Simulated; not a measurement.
Results at the PBE0-D4/def2-TZVP geometry: zero-point energy (PBE0-D4/def2-TZVP) 119.5 kJ/mol; HOMO energy (PBE/def2-TZVPP) -5.25 eV; HOMO–LUMO gap (PBE/def2-TZVPP) 3.48 eV.

Each molecule was computed in one conformer, which needn't be the lowest.

(1) Which molecule gave them?
A. `O[SiH]1[NH][AlH]1`
B. `O=C1O[SiH]1F`
C. `OC(F)=C(F)F`
D. `BC=C=C=C`

## Answers

(1) A. The others give `O=C1O[SiH]1F`: 62.8, -6.45, 4.11; `OC(F)=C(F)F`: 89.0, -5.39, 5.14; `BC=C=C=C`: 189.2, -6.39, 2.70.

Wall times of runs on species here: PBE0-D4/def2-TZVP vibrational analysis (4 runs), 88 s to 2.3 min each. They ran on 2 threads of Arm Neoverse V1 or Arm Neoverse V2. Shared hosts; development build.
